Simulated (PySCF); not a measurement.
F₂Ga (SMILES [F][Ga+][F]), charge +1, singlet, geometry from GFN2-xTB (such geometries of metal compounds can be far from the true shape); R2SCAN/STO-3G (PySCF).

Starting point, a job that works:

PySCF was given this input:
```python
from pyscf import gto, scf, dft

mol = gto.M(
    atom='''
Ga    0.000000    0.000000    0.000000
F    -0.000000   -0.000000   -1.760560
F     0.000000    0.000000    1.760560
''',
    basis='sto-3g',
    charge=1,
    spin=0,
    verbose=4,
)

mf = dft.RKS(mol)
mf.xc = 'r2scan'
mf.kernel()
```

It converges to -2098.83894 Eh.

Edit:
```diff
 mf = dft.RKS(mol)
-mf.xc = 'r2scan'
+mf0 = mf
+mf = mf0.density_fit(auxbasis='def2-universal-jkfit')
+mf0.xc = 'r2scan'
 mf.kernel()
```

Question: What happens when this is run?

Answer: xc was set on the first object after density_fit() had made a second one. The run ends without an error, but with the wrong result: -2094.31246 Eh against -2098.83894 Eh for the correct input (4.53 Eh). Signs: functional in use LDA,VWN in place of r2scan.

Edit:
```diff
 mf.xc = 'r2scan'
+mf.max_cycles = 200
+mf.conv_tol = 1e-2
 mf.kernel()
```

Question: What happens when this is run?

Answer: mf.max_cycles is no attribute (max_cycle is), and conv_tol is loose. The run ends without an error, but with the wrong result: -2098.82882 Eh against -2098.83894 Eh for the correct input (6.35 kcal/mol).

Edit:
```diff
     atom='''
-Ga    0.000000    0.000000    0.000000
-F    -0.000000   -0.000000   -1.760560
-F     0.000000    0.000000    1.760560
+Ga    0.00000000    0.00000000    0.00000000
+F    -0.00000000   -0.00000000   -1.76055987
+F    -0.00000000   -0.00000000   -1.76055987
+F     0.00000000    0.00000000    1.76055987
 ''',
```

Question: Predict the outcome of the edited job.

Answer: The line of atom 2 was pasted twice. The program stops before any SCF cycle: `RuntimeError: Electron number 57 and spin 0 are not consistent`.

Edit:
```diff
     spin=0,
+    max_memory=4,
 )
```

Question: What does the program do after this edit?

Answer: max_memory was typed in GB, but PySCF reads MB. The program accepts it and gives the same energy as the correct input, -2098.83894 Eh, so here the slip does no harm.
